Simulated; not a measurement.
Reactions of `B[CH2][SnH2][F]`.

Program: an electronic-structure code. Geometries: PBE0-D4/def2-TZVP. ΔE: electronic, gas phase. CCSD(T)/CBS is the MP2 limit (def2-TZVPP, def2-QZVPP) plus CCSD(T) − MP2 in def2-TZVPP, frozen cores. This one scheme is used for every species, atoms too. Functionals use def2-TZVPP. B3LYP here is the variant with VWN-RPA as its local correlation; programs differ in this. Open shells (•) are unrestricted, without spin–orbit coupling. Spin–orbit coupling would lower the free atoms: a little for B, C, F; strongly for Sn. def2 core potentials past Kr. Bonds to As, Br, I, Sn are less sure, by a few kJ/mol each and by 10 to 20 or more in all where they break to atoms, as the def2 sets lack core-valence functions. Scalar relativity is left out up to krypton. Each species was taken in one conformer, which may not be the lowest.

```json
{"reaction": "`B[CH2][SnH2][F]` → `[BH2][SnH2][CH2]F`", "ωB97M-V (kJ/mol)": "219", "B3LYP-D4 (kJ/mol)": "216", "HF/CBS(def2) (kJ/mol)": "214", "B2PLYP (kJ/mol)": "220"}
{"reaction": "`B[CH2][SnH2][F]` + HI → `BI` + `[CH3][SnH2][F]`", "ωB97M-V (kJ/mol)": "-40", "B3LYP-D4 (kJ/mol)": "-42", "HF/CBS(def2) (kJ/mol)": "-52", "B2PLYP (kJ/mol)": "-47"}
{"reaction": "`B[CH2][SnH2][F]` + HBr → `[F][SnH2][Br]` + `BC`", "ωB97M-V (kJ/mol)": "-91", "B3LYP-D4 (kJ/mol)": "-94", "HF/CBS(def2) (kJ/mol)": "-121", "B2PLYP (kJ/mol)": "-93"}
{"reaction": "`B[CH2][SnH2][F]` + dimethyl ether → `[CH3][SnH2][F]` + `BCOC`", "ωB97M-V (kJ/mol)": "25", "B3LYP-D4 (kJ/mol)": "25", "HF/CBS(def2) (kJ/mol)": "18", "B2PLYP (kJ/mol)": "26"}
{"reaction": "`B[CH2][SnH2][F]` + H₂ → `[F][SnH3]` + `BC`", "ωB97M-V (kJ/mol)": "-7", "B3LYP-D4 (kJ/mol)": "-7", "HF/CBS(def2) (kJ/mol)": "-40", "B2PLYP (kJ/mol)": "-9"}
{"reaction": "`B[CH2][SnH2][F]` → B• + C• + F• + 6 H• + Sn•", "ωB97M-V (kJ/mol)": "3268", "B3LYP-D4 (kJ/mol)": "3260", "HF/CBS(def2) (kJ/mol)": "2457", "B2PLYP (kJ/mol)": "3226"}
{"reaction": "`B[CH2][SnH2][F]` + arsine → `[F][SnH2][AsH2]` + `BC`", "ωB97M-V (kJ/mol)": "-43", "B3LYP-D4 (kJ/mol)": "-49", "HF/CBS(def2) (kJ/mol)": "-54", "B2PLYP (kJ/mol)": "-46"}
{"reaction": "`B[CH2][SnH2][F]` + H₂ → `[CH3][SnH2][F]` + BH₃", "ωB97M-V (kJ/mol)": "16", "B3LYP-D4 (kJ/mol)": "14", "HF/CBS(def2) (kJ/mol)": "-20", "B2PLYP (kJ/mol)": "10"}
{"reaction": "`B[CH2][SnH2][F]` + H₂ → `B[CH2][SnH3]` + H–F", "ωB97M-V (kJ/mol)": "39", "B3LYP-D4 (kJ/mol)": "44", "HF/CBS(def2) (kJ/mol)": "40", "B2PLYP (kJ/mol)": "42"}
{"reaction": "`B[CH2][SnH2][F]` + `CBCl` → `BCB(C)Cl` + `[F][SnH3]`", "ωB97M-V (kJ/mol)": "-9", "B3LYP-D4 (kJ/mol)": "-6", "HF/CBS(def2) (kJ/mol)": "-10", "B2PLYP (kJ/mol)": "-3"}
```

(1) Give the CCSD(T)/CBS values in the same order. (Best estimate.)

Largest T1 diagnostic: 0.014, for B•.

## Answers

(1) Computed: 224, -45, -87, 29, 5, 3277, -41, 17, 38, 2 kJ/mol.

Wall-clock times of runs on species here (2 to 12 atoms): PBE0-D4/def2-TZVPP single point (19 runs), 0.05 to 6 s each on 2 to 4 threads; B97M-V/def2-TZVPP single point (16 runs), 0.15 to 14 s each on 2 to 4 threads; wB97M-V/def2-TZVPP single point (19 runs), 0.15 to 24 s each on 2 to 4 threads; CCSD(T)/def2-TZVPP single point (19 runs), 0.1 s to 2.7 min each on 2 to 4 threads, plus one NVIDIA H100 GPU for one of the runs; PBE0-D4/def2-TZVP relaxation (19 runs), 0.15 s to 1.7 min each on 2 to 4 threads; PBE0-D4/def2-TZVP vibrational analysis (16 runs), 0.15 s to 2.9 min each on 2 to 4 threads. They ran on various AMD EPYC, Arm Neoverse and Intel Xeon processors (where recorded). Some hosts and some GPUs were shared with other jobs. The program was a development build.
